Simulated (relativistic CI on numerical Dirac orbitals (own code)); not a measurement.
# Fl⁹⁰⁺: q coefficients and field-shift factors

Method of calculation: Dirac-Coulomb-Breit CI, KLI orbitals optimised for each configuration, derivatives by finite differences, unscaled Slater integrals, QED left out (own radial code, finite nucleus).

Configuration list (outside the closed core [Ne]): 3s2.3p6.3d6, 3s2.3p5.3d7, 3s2.3p4.3d8, 3s.3p6.3d7, 3p6.3d8, 3s2.3p6.3d5.4s, 3s.3p5.3d8, 3s2.3p6.3d5.4p. Levels of other configurations are missing.

With x = (α/α₀)² − 1 an excitation energy changes as ω = ω₀ + qx; K = 2q/ω₀ is the relative enhancement. Terms are leading LS components, so labels can repeat. The field-shift factor is F = δν/δ⟨r²⟩ for the transition from the lowest level.

Lowest level 3s2.3p6.3d6 3F_4.

| Level | ω₀ (cm⁻¹) | q (cm⁻¹) | K | F (GHz/fm²) |
| --- | --- | --- | --- | --- |
| 3s2.3p6.3d6 3P_2 | 134119 | 32370 | 0.483 | 2.31 |
| 3s2.3p6.3d6 3P_0 | 446470 | 82670 | 0.37 | 40.2 |
| 3s2.3p6.3d6 5D_4 | 4202924 | 4.508e+06 | 2.15 | 1410 |
| 3s2.3p6.3d6 5D_3 | 4217189 | 4.535e+06 | 2.15 | 1410 |
| 3s2.3p6.3d6 3H_6 | 4271299 | 4.436e+06 | 2.08 | 1410 |
| 3s2.3p6.3d6 3G_5 | 4290655 | 4.469e+06 | 2.08 | 1410 |
| 3s2.3p6.3d6 5D_1 | 4298955 | 4.556e+06 | 2.12 | 1410 |
| 3s2.3p6.3d6 3F_2 | 4425419 | 4.524e+06 | 2.04 | 1410 |
| 3s2.3p6.3d6 3D_3 | 4440714 | 4.508e+06 | 2.03 | 1410 |
| 3s2.3p6.3d6 3P_0 | 4560661 | 4.523e+06 | 1.98 | 1420 |
| 3s2.3p6.3d6 1G_4 | 4645189 | 4.514e+06 | 1.94 | 1430 |
| 3s2.3p6.3d6 3F_3 | 4679142 | 4.536e+06 | 1.94 | 1430 |
| 3s2.3p6.3d6 3P_1 | 4692950 | 4.576e+06 | 1.95 | 1440 |
| 3s2.3p6.3d6 1D_2 | 4695356 | 4.553e+06 | 1.94 | 1430 |
| 3s2.3p6.3d6 5D_2 | 8497165 | 9.076e+06 | 2.14 | 2820 |
| 3s2.3p6.3d6 5D_0 | 8533006 | 9.084e+06 | 2.13 | 2830 |
| 3s2.3p6.3d6 3H_4 | 8540439 | 9.025e+06 | 2.11 | 2820 |
| 3s2.3p6.3d6 3H_5 | 8586163 | 8.994e+06 | 2.1 | 2820 |
| 3s2.3p6.3d6 5D_3 | 8593138 | 9.047e+06 | 2.11 | 2820 |
| 3s2.3p6.3d6 1I_6 | 8602897 | 8.951e+06 | 2.08 | 2820 |
| 3s2.3p6.3d6 3F_3 | 8714760 | 9.038e+06 | 2.07 | 2830 |
| 3s2.3p6.3d6 1G_4 | 8732415 | 8.999e+06 | 2.06 | 2820 |
| 3s2.3p6.3d6 3D_1 | 8736326 | 9.058e+06 | 2.07 | 2820 |

At this charge energies of transitions that change n are usually good to better than 1 %, and those within a shell (Δn = 0) to a few per cent.
